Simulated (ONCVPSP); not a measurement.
**Logarithmic derivatives: Fr (Z = 87), ONCV**

| Property | Result |
| --- | --- |
| Element | Fr (Z = 87) |
| Generator | ONCVPSP 4.0.1 |
| Type | optimised norm-conserving Vanderbilt (ONCV) |
| Functional | PBE |
| Relativity | fully relativistic |
| Frozen core | [Xe] 4f14 5d10 |
| Valence charge | 9 |
| Reference configuration | 6s2 6p6 7s0.75 7p0.25 |
| Partial waves | 6s+7s: rc 2.60 bohr, ncon 5, nbas 10, qcut 4 1/bohr, 2 projectors; 6p+7p: rc 3.10 bohr, ncon 4, nbas 7, qcut 4.8 1/bohr, 2 projectors; d scattering state at 0.06 Ha: rc 2.60 bohr, ncon 3, nbas 7, qcut 4.3 1/bohr, local |
| Local potential | the d channel |
| Core correction | polynomial model core, fcfact 0.2 |

Open shells are filled in proportion to 2j + 1.

The phase is arctan(r·R′/R) of the radial function R(r), unwrapped; energies in Ha, scanned from -3 to 5 Ha. A pole is an energy at which the radial function vanishes at the test radius. The pseudo phase is shifted by a multiple of π to meet the all-electron one at the reference energy, and phase errors are pseudo minus all-electron; the curves can meet again beyond the range given. Levels narrower than the energy grid can be missing from the lists of poles.

```csv
channel,radius (bohr),reference energy (Ha),"poles, all-electron","poles, pseudo",unbroken range about the reference energy with phases within 0.05 rad,phase error 1 Ha above the reference energy (rad)
s,2.63,-0.09,"-0.79, 3.22","-0.79, 3.56",below 4.2,+0.032
p3/2,3.15,-0.03,"-0.16, 2.57","-0.16, 2.51",below 3.5,-0.008
p1/2,3.15,-0.03,"-0.43, 2.17","-0.43, 2.15",below 3.3,-0.001
d5/2,2.63,0.06,"-2.03, 1.54","1.38, 4.99",not even at the reference energy,-0.023
d3/2,2.63,0.06,"-2.21, 1.44","1.38, 4.99",not even at the reference energy,-0.002
```

Phases in the d5/2 channel:

| E (Ha) | all-electron | pseudo |
| --- | --- | --- |
| -2.98 | 1.374 | -1.762 |
| -2.76 | 1.362 | -1.772 |
| -2.54 | 1.346 | -1.783 |
| -2.32 | 1.320 | -1.796 |
| -2.10 | 1.140 | -1.811 |
| -1.88 | -1.783 | -1.829 |
| -1.66 | -1.828 | -1.852 |
| -1.44 | -1.863 | -1.881 |
| -1.22 | -1.904 | -1.920 |
| -1.00 | -1.958 | -1.974 |
| -0.78 | -2.037 | -2.054 |
| -0.56 | -2.166 | -2.187 |
| -0.34 | -2.405 | -2.438 |
| -0.12 | -2.898 | -2.955 |
| 0.10 | -3.635 | -3.691 |
| 0.32 | -4.130 | -4.164 |
| 0.54 | -4.371 | -4.396 |
| 0.76 | -4.502 | -4.524 |
| 0.98 | -4.585 | -4.608 |
| 1.20 | -4.644 | -4.670 |
| 1.42 | -4.691 | -4.721 |
| 1.64 | -4.731 | -4.770 |
| 1.86 | -4.769 | -4.823 |
| 2.08 | -4.808 | -4.888 |
| 2.30 | -4.854 | -4.988 |
| 2.52 | -4.912 | -5.181 |
| 2.74 | -4.999 | -5.721 |
| 2.96 | -5.153 | -6.858 |
| 3.18 | -5.504 | -7.382 |
| 3.40 | -6.377 | -7.568 |
| 3.62 | -7.150 | -7.660 |
| 3.84 | -7.446 | -7.716 |
| 4.06 | -7.579 | -7.755 |
| 4.28 | -7.654 | -7.785 |
| 4.50 | -7.703 | -7.809 |
| 4.72 | -7.738 | -7.830 |
| 4.94 | -7.765 | -7.850 |

Timing: the ONCVPSP run behind this needed 10 s of wall time on one thread (processor not recorded).
